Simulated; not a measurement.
Reactions of `N[SiH]([SiH3])BF`.

Program: an electronic-structure code. Geometries: PBE0-D4/def2-TZVP. ΔE: electronic, gas phase. CBS: MP2 limit from def2 TZ/QZ plus the TZ coupled-cluster correction, frozen cores. This one scheme is used for every species. Functionals use def2-TZVPP. Elements past krypton have def2 core potentials. For Br, Ge, Sb, Se outer-core shells are correlated without core-valence functions, which leaves a few kJ/mol of doubt a bond. Scalar relativity is left out up to krypton. Each species was taken in one conformer, which may not be the lowest.

```tsv
reaction	CCSD(T)/CBS(def2) (kJ/mol)
`N[SiH]([SiH3])BF` + `[Cl][SbH2]` → `[SiH3][SbH2]` + `N[SiH](Cl)BF`	-91
`N[SiH]([SiH3])BF` + CH₃NH₂ → `CN[SiH](N)[SiH3]` + `BF`	?
`N[SiH]([SiH3])BF` + `[SiH3]Br` → `FB[SiH3]` + `N[SiH]([SiH3])Br`	-21
`N[SiH]([SiH3])BF` + `[SiH3][O][GeH3]` → `FB[O][GeH3]` + `N[SiH]([SiH3])[SiH3]`	-85
`N[SiH]([SiH3])BF` + `CO[SiH](C)N` → `CO[SiH](N)[SiH3]` + `C[SiH](N)BF`	15
`N[SiH]([SiH3])BF` + `N[Si](N)(O)O` → `N[Si](N)(O)O[SiH3]` + `N[SiH2]BF`	-103
`N[SiH]([SiH3])BF` + `OC[SeH]` → `N[SiH]([SiH3])[SeH]` + `OCBF`	-140
`N[SiH]([SiH3])BF` + `C1[SiH2][SiH2]S1` → `FB[SiH2][SiH3]` + `N[SiH]1[SiH2]CS1`	?
`N[SiH]([SiH3])BF` + `NC[SiH2]S` → `NC[SiH2]S[SiH3]` + `N[SiH2]BF`	-60
`N[SiH]([SiH3])BF` + `CB([SiH3])Cl` → `CB([SiH3])[SiH3]` + `N[SiH](Cl)BF`	?
```

(1) Fill in the missing values. (Estimate.)

Largest T1 diagnostic: 0.015, for `FB[SiH2][SiH3]`.

Results:

(1) The calculation gave: `N[SiH]([SiH3])BF` + CH₃NH₂ → `CN[SiH](N)[SiH3]` + `BF`: -86.6 kJ/mol; `N[SiH]([SiH3])BF` + `C1[SiH2][SiH2]S1` → `FB[SiH2][SiH3]` + `N[SiH]1[SiH2]CS1`: -27.8 kJ/mol; `N[SiH]([SiH3])BF` + `CB([SiH3])Cl` → `CB([SiH3])[SiH3]` + `N[SiH](Cl)BF`: +1.4 kJ/mol.

Wall-clock times of runs on species here (4 to 15 atoms): PBE0-D4/def2-TZVPP single point (29 runs), 0.3 to 7.5 s each on 2 to 4 threads, plus one NVIDIA H100 GPU for 6 of the runs; PBE0-D4/def2-TZVP vibrational analysis (19 runs), 2.1 s to 7.9 min each on 2 to 4 threads, plus one NVIDIA H100 GPU for one of the runs. They ran on various AMD EPYC, Arm Neoverse and Intel Xeon processors (where recorded). Some hosts and some GPUs were shared, so the times are rough. The program was a development build.
